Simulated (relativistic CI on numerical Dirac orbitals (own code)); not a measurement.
Sensitivity of the levels of Ts104+ to α and to the nuclear radius

Computed by Dirac-Coulomb-Breit CI, orbitals from a KLI potential per configuration, derivatives by finite differences, unscaled Slater integrals, QED left out (own radial code, finite nucleus).

Configuration list (outside the closed core [Ne]): 3s2 3p, 3s2 3d, 3s 3p2, 3p3, 3s 3p 3d, 3p 3d2, 3s 3d2, 3p2 3d. Levels of other configurations are missing.

With x = (α/α₀)² − 1 an excitation energy changes as ω = ω₀ + qx; K = 2q/ω₀ is the relative enhancement. Terms are leading LS components, so labels can repeat. The field-shift factor is F = δν/δ⟨r²⟩ for the transition from the lowest level.

Lowest level 3s2 3p 2P°_1/2.

| Level | ω₀ (cm⁻¹) | q (cm⁻¹) | F (GHz/fm²) |
| --- | --- | --- | --- |
| 3s 3p2 4P_1/2 | 2808516 | -1.505e+06 | -452000 |
| 3s2 3p 2P°_3/2 | 31658694 | 6.108e+07 | -172000 |
| 3s 3p2 4P_3/2 | 33946117 | 5.941e+07 | -608000 |
| 3s 3p2 2D_5/2 | 34219445 | 5.936e+07 | -616000 |
| 3s 3p2 2D_3/2 | 34436998 | 5.99e+07 | -485000 |
| 3s 3p2 2P_1/2 | 34667763 | 5.938e+07 | -617000 |
| 3s2 3d 2D_3/2 | 35198805 | 6.081e+07 | -309000 |
| 3s 3p 3d 4F°_3/2 | 36975734 | 5.943e+07 | -647000 |
| 3s 3p 3d 2F°_5/2 | 37286617 | 5.961e+07 | -615000 |
| 3p3 2P°_3/2 | 37306098 | 5.851e+07 | -909000 |
| 3s 3p 3d 4D°_1/2 | 37767009 | 5.986e+07 | -615000 |
| 3s 3p 3d 2P°_3/2 | 37985768 | 5.939e+07 | -735000 |
| 3s2 3d 2D_5/2 | 40349544 | 6.723e+07 | -168000 |

At this charge energies of transitions that change n are usually good to better than 1 %, and those within a shell (Δn = 0) to a few per cent.

Which transition from the lowest level has the largest |K|?

3s2 3p 2P°_3/2 at 31658694 cm⁻¹, K = 3.86.
